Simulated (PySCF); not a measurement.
Choosing a molecule for a target property.

Species are written as SMILES; each is one conformer at its optimised geometry, gas phase, non-relativistic unless stated; the electronic structure was computed with PySCF and density fitting.

The conformers computed, where there is a choice (atom-mapped SMILES and torsion angles):
- `[CH2:1]=[CH:2][C:3]([CH:4]=[CH2:5])=[CH:6][N:7]=[CH2:8]`: C1–C2–C3–C4 -28°, C2–C3–C4–C5 -28°, C3–C6–N7–C8 -176°
- `[CH3:1][O:2][SiH2:3][O:4][SiH2:5][O:6][CH3:7]`: C1–O2–Si3–O4 -52°, O2–Si3–O4–Si5 -10°, Si3–O4–Si5–O6 -11°, O4–Si5–O6–C7 -51°
- `[H]/[N:1]=[CH:2]\[CH:3]1[CH:4]=[CH:5][CH2:6][CH:7]=[CH:8]1`: N1–C2–C3–C4 -13°
- `[F:1][CH+:2][c:3]1[cH:4][cH:5][cH:6][cH:7][cH:8]1`: F1–C2–C3–C4 180°
- `[CH2:1]=[N:2][C:3]1=[CH:4][CH2:5][CH:6]=[CH:7][CH2:8]1`: C1–N2–C3–C4 -47°
- `[CH3:1][O:2][C@:3]([CH3:4])([F:5])[CH2:6][F:7]`: C1–O2–C3–C4 176°, O2–C3–C6–F7 -159°

The conformers of `N#C[C@H]1C[C@@H]2C[C@@H]2C1` aren't listed.

(1) Wanted: lowest singlet excitation below 4.1 eV (TDDFT PBE0/def2-SVPD) and HOMO energy below -10 eV (PBE0/def2-SVPD), at GFN2-xTB geometries. Which candidate meets both?
A. `C1=CC(/C=N\[H])C=CC1`
B. `C=CC(C=C)=CN=C`
C. `F[CH+]c1ccccc1`
D. `N#C[C@H]1C[C@@H]2C[C@@H]2C1`
E. `C=NC1=CCC=CC1`
F. `CO[SiH2]O[SiH2]OC`

(2) Wanted: electronic spatial extent ⟨r²⟩ about the centre of nuclear charge above 1220 bohr² (PBE0/def2-SVPD) and lowest triplet excitation (Tamm–Dancoff) above 3.6 eV (TDA PBE0/def2-SVPD), at GFN2-xTB geometries. Which candidate meets both?
A. `[H]/N=C\C1C=CCC=C1`
B. `CO[SiH2]O[SiH2]OC`
C. `C=NC1=CCC=CC1`
D. `CO[C@](C)(F)CF`
E. `C=CC(C=C)=CN=C`

(3) Wanted: dipole moment above 1.7 D (PBE0/def2-SVPD) and HOMO–LUMO gap below 8.7 eV (PBE0/def2-SVPD), at GFN2-xTB geometries. Which candidate meets both?
A. `CO[C@](C)(F)CF`
B. `C=CC(C=C)=CN=C`
C. `O([SiH2]OC)[SiH2]OC`
D. `[H]/N=C\C1C=CCC=C1`

Results:

(1) C. Computed values:
```csv
species,lowest singlet excitation,HOMO energy
F[CH+]c1ccccc1,3.25 eV,-12.98 eV
C=CC(C=C)=CN=C,4.04 eV,-6.24 eV
C=NC1=CCC=CC1,4.21 eV,-6.40 eV
C1=CC(/C=N\[H])C=CC1,5.03 eV,-6.91 eV
CO[SiH2]O[SiH2]OC,7.28 eV,-8.21 eV
N#C[C@H]1C[C@@H]2C[C@@H]2C1,7.61 eV,-8.32 eV
```

(2) B. Computed values:
| species | electronic spatial extent ⟨r²⟩ about the centre of nuclear charge | lowest triplet excitation (Tamm–Dancoff) |
| --- | --- | --- |
| CO[C@](C)(F)CF | 770 bohr² | 7.65 eV |
| [H]/N=C\C1C=CCC=C1 | 864 bohr² | 4.10 eV |
| C=NC1=CCC=CC1 | 993 bohr² | 3.18 eV |
| C=CC(C=C)=CN=C | 1192 bohr² | 2.29 eV |
| CO[SiH2]O[SiH2]OC | 1257 bohr² | 7.01 eV |

(3) D. Computed values:
| species | dipole moment | HOMO–LUMO gap |
| --- | --- | --- |
| O([SiH2]OC)[SiH2]OC | 0.77 D | 8.49 eV |
| C=CC(C=C)=CN=C | 1.22 D | 4.46 eV |
| CO[C@](C)(F)CF | 2.12 D | 8.96 eV |
| [H]/N=C\C1C=CCC=C1 | 2.47 D | 6.59 eV |

Run times: 7 timed runs behind this (TDDFT PBE0/def2-SVPD; inputs of 14 to 17 atoms) needed 18 to 64 s of wall time each (median 46 s), on one thread of various AMD EPYC, Arm Neoverse and Intel Xeon processors. The hosts were shared, so the times are rough.
